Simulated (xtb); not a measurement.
xtb input (GFN2-xTB):

```bash
xtb mol.xyz --gfn 2 --sp --chrg 0 --uhf 2
```
mol.xyz:
```
7

Si    -1.07247936     0.08671498     0.21192337
P      1.12328073    -0.06802843    -0.33237524
H     -1.81711390    -0.89255904    -0.61340246
H     -1.53175281     1.45323290    -0.12913028
H     -1.35648375    -0.17410058     1.64265359
H      1.31288995    -1.29737137     0.35134168
H      1.55796051     0.71721488     0.76723878
```

End of the output:

```
         :::::::::::::::::::::::::::::::::::::::::::::::::::::
         ::                     SUMMARY                     ::
         :::::::::::::::::::::::::::::::::::::::::::::::::::::
         :: total energy              -6.612415072759 Eh    ::
         :: gradient norm              0.060819967623 Eh/a0 ::
         :: HOMO-LUMO gap              0.029020363517 eV    ::
         ::.................................................::
         :: SCC energy                -6.657268450675 Eh    ::
         :: -> isotropic ES            0.010545316522 Eh    ::
         :: -> anisotropic ES         -0.001142118517 Eh    ::
         :: -> anisotropic XC          0.000823173647 Eh    ::
         :: -> dispersion             -0.003261456428 Eh    ::
         :: repulsion energy           0.044853377916 Eh    ::
         :: add. restraining           0.000000000000 Eh    ::
         :: total charge               0.000000000009 e     ::
         :::::::::::::::::::::::::::::::::::::::::::::::::::::

           -------------------------------------------------
          |                Property Printout                |
           -------------------------------------------------

    * Orbital Energies and Occupations

         #    Occupation            Energy/Eh            Energy/eV
      -------------------------------------------------------------
         1        2.0000           -0.7281142             -19.8130
         2        2.0000           -0.6386620             -17.3789
         3        2.0000           -0.4737686             -12.8919
         4        2.0000           -0.4519965             -12.2995
         5        2.0000           -0.4389376             -11.9441
         6        2.0000           -0.4340851             -11.8121
         7        1.0000           -0.3960056             -10.7759
         8        0.6367           -0.2183213              -5.9408 (HOMO)
         9        0.3633           -0.2172549              -5.9118 (LUMO)
        10                         -0.1924789              -5.2376
        11                         -0.1905061              -5.1839
        12                         -0.1475379              -4.0147
        13                         -0.0919082              -2.5009
        14                         -0.0914830              -2.4894
        15                         -0.0378864              -1.0309
        16                          0.0479622               1.3051
        17                          0.0522064               1.4206
        18                          0.2210189               6.0142
        19                          0.5003849              13.6162
       ...                                ...                  ...
        23                          0.8912389              24.2518
      -------------------------------------------------------------
                  HL-Gap            0.0010665 Eh            0.0290 eV
             Fermi-level           -0.3164153 Eh           -8.6101 eV

     #   Z          covCN         q      C6AA      α(0)
     1  14 Si       3.664     0.404    99.792    19.146
     2  15 P        2.876    -0.298   174.337    23.727
     3   1 H        0.913    -0.059     4.335     3.257
     4   1 H        0.913    -0.059     4.335     3.257
     5   1 H        0.913    -0.050     4.103     3.168
     6   1 H        0.976     0.031     2.559     2.500
     7   1 H        0.976     0.031     2.559     2.500

 Mol. C6AA /au·bohr⁶  :       1055.038973
 Mol. C8AA /au·bohr⁸  :      46185.061591
 Mol. α(0) /au        :         57.553706

Wiberg/Mayer (AO) data.
largest (>0.10) Wiberg bond orders for each atom

 ---------------------------------------------------------------------------
     #   Z sym  total        # sym  WBO       # sym  WBO       # sym  WBO
 ---------------------------------------------------------------------------
     1  14 Si   3.245 --     5 H    0.864     4 H    0.861     3 H    0.861
                             2 P    0.627
     2  15 P    2.609 --     6 H    0.922     7 H    0.922     1 Si   0.627
     3   1 H    0.990 --     1 Si   0.861
     4   1 H    0.990 --     1 Si   0.861
     5   1 H    0.986 --     1 Si   0.864
     6   1 H    0.949 --     2 P    0.922
     7   1 H    0.949 --     2 P    0.922
 ---------------------------------------------------------------------------

Topologies differ in total number of bonds
Writing topology from bond orders to xtbtopo.mol

molecular dipole:
                 x           y           z       tot (Debye)
 q only:       -0.777       0.024       0.343
   full:       -0.113      -0.060       0.356       0.963
molecular quadrupole (traceless):
                xx          xy          yy          xz          yz          zz
 q only:       -0.290      -0.049       0.273       0.565      -0.018       0.017
  q+dip:       -3.042       0.153       1.955       2.204      -0.089       1.087
   full:       -1.270      -0.121       1.049       1.936      -0.070       0.220

           -------------------------------------------------
          | TOTAL ENERGY               -6.612415072759 Eh   |
          | GRADIENT NORM               0.060819967623 Eh/α |
          | HOMO-LUMO GAP               0.029020363517 eV   |
           -------------------------------------------------

------------------------------------------------------------------------
------------------------------------------------------------------------
 total:
 SCF:
Note: The following floating-point exceptions are signalling: IEEE_UNDERFLOW_FLAG IEEE_DENORMAL
normal termination of xtb
```
